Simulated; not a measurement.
All-electron atom: U IV in [Xe] 4f14 5d10 5f3 6s1.75 6p6 7s0.25 (fractional occupations, a model configuration). Method: non-relativistic Kohn-Sham, TPSS, spin-unpolarised, spherical densities, point nucleus; meta-GGA in the generalised Kohn-Sham scheme; relativity is left out, which matters for an element this heavy; computed with a radial shooting solver on a logarithmic mesh with Libxc functionals.

Normalised radial functions P(r) = r R(r), r in bohr:

r,5p,5d,6p
0.001928,0.0066,0.0001,0.0027
0.002634,0.0119,0.0002,0.0049
0.003628,0.0216,0.0005,0.0089
0.004956,0.0379,0.0012,0.0156
0.006825,0.0658,0.0029,0.0270
0.009324,0.1090,0.0067,0.0448
0.01284,0.1743,0.0158,0.0716
0.01754,0.2572,0.0350,0.1056
0.02416,0.3452,0.0748,0.1416
0.033,0.3898,0.1461,0.1598
0.04509,0.3212,0.2582,0.1311
0.06209,0.0674,0.3987,0.0264
0.08482,-0.3079,0.4866,-0.1276
0.1168,-0.5462,0.3837,-0.2230
0.1596,-0.2830,-0.0025,-0.1093
0.2198,0.4269,-0.5234,0.1835
0.3002,0.7822,-0.6754,0.3080
0.4135,0.1252,-0.1148,-0.0032
0.5648,-0.9650,0.7811,-0.4202
0.7779,-1.3543,1.2520,-0.3286
1.063,-0.8616,0.9821,0.2956
1.463,-0.2819,0.4469,0.8289
1.999,-0.0483,0.1217,0.8025
2.731,-0.0036,0.0173,0.4309
3.761,-0.0001,0.0010,0.1237
5.139,0.0000,0.0000,0.0180
7.077,0.0000,0.0000,0.0009
9.668,0.0000,0.0000,0.0000

5p: eigenvalue -215.46 eV, 3 radial nodes at r = 0.0659, 0.183, 0.429 bohr, <r> = 0.789 bohr, 90 % of the charge inside 1.12 bohr. 5d: eigenvalue -129.06 eV, 2 radial nodes at r = 0.159, 0.431 bohr, <r> = 0.879 bohr, 90 % of the charge inside 1.28 bohr. 6p: eigenvalue -44.827 eV, 4 radial nodes at r = 0.0657, 0.181, 0.413, 0.931 bohr, <r> = 1.85 bohr, 90 % of the charge inside 2.63 bohr.

Timing: the run behind this took 0.17 s of wall time on one thread (processor not recorded).
